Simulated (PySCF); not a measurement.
Species: C7H7 (charge +1).
SMILES with atom numbers: `[cH:1]1[cH:2][cH:3][cH:4][cH+:5][cH:6][cH:7]1` (hydrogens: H8 on C1; H9 on C2; H10 on C3; H11 on C4; H12 on C5; H13 on C6; H14 on C7)

Structure used (PBE0-D3(BJ)/def2-SVP), in Å, numbered top down from 1:
```xyz
14
C7H7 angstrom
C     -1.3484    0.8767   -0.0670
C     -1.5250   -0.5087   -0.0471
C     -0.5526   -1.5100    0.0044
C      0.8367   -1.3734    0.0497
C      1.5968   -0.2015    0.0536
C      1.1552    1.1229    0.0135
C     -0.1554    1.6028   -0.0399
H     -2.2658    1.4719   -0.1093
H     -2.5626   -0.8554   -0.0760
H     -0.9290   -2.5376    0.0107
H      1.4048   -2.3081    0.0868
H      2.6818   -0.3393    0.0933
H      1.9399    1.8857    0.0258
H     -0.2617    2.6917   -0.0639
```

Computed with core-valence-separated Tamm–Dancoff BHandHLYP/aug-pcX-1 (pcseg-1 on H) in PySCF, non-relativistic, gas phase, PBE0-D3(BJ)/def2-SVP geometry. The energies are unshifted.

The lowest roots of each edge with f over 0.003 (five at most, numbered afresh; weaker and dark ones are left out), with transition dipoles (au) in the frame of the coordinates:

```tsv
root	edge	E (eV)	μx	μy	μz
1	C	281.99	-0.0085	0.0047	0.2509
2	C	287.68	-0.0143	-0.0995	0.0013
3	C	287.68	0.0994	-0.0142	0.0036
4	C	288.82	0.0046	-0.0025	-0.1371
```

Task: What are the oscillator strengths?

Result: f = (2/3) ΔE |μ|², with ΔE in hartree (27.2114 eV):

```
root  ΔE (Eh)  |μ|² (au)      f  core hole on
   1  10.3631   0.063056  0.436       C1 (×7)
   2  10.5721   0.010109  0.071       C1 (×7)
   3  10.5721   0.010095  0.071       C1 (×7)
   4  10.6138   0.018820  0.133       C1 (×7)
```

Task: What is the unit vector of the normal of the molecular plane, and which share of each root's |μ|² lies along it?

Result: (-0.03, 0.02, 1.00), up to sign.

| root | core hole on | share along it | final orbital under reflection in the plane |
| --- | --- | --- | --- |
| 1 | C1 (×7) | 1.00 | odd |
| 2 | C1 (×7) | 0.00 | even |
| 3 | C1 (×7) | 0.00 | even |
| 4 | C1 (×7) | 1.00 | odd |

The 1s orbitals of atoms in the plane are even under the reflection, so light polarised along the normal reaches odd orbitals alone (the out-of-plane π set) and light polarised in the plane even ones.

Task: For fixed molecules, how does the intensity of root 1 change when the electric field is turned 30° away from the normal of the molecular plane?

Result: Intensity goes as (E·μ)², and μ lies along that direction, so it falls to cos²30° = 0.75 of its maximum; it vanishes at 90°.

Task: Molecules are fixed in this frame and the field points along (0, 1, 1)/√2. What effective strengths 3 f cos²θ do the roots have (θ between field and μ)?

Result: root 1 (C1 (×7)): 0.677, root 2 (C1 (×7)): 0.102, root 3 (C1 (×7)): 0.001, root 4 (C1 (×7)): 0.207. Root 1 is the strongest. Averaged over all orientations cos²θ is 1/3, which gives f back. For degenerate partners only the sum has meaning, as the program may mix them freely.

The run took 21 s wall on one thread of an AMD EPYC 7B13 (shared host), and the process peaked at 1.1 GiB of memory.
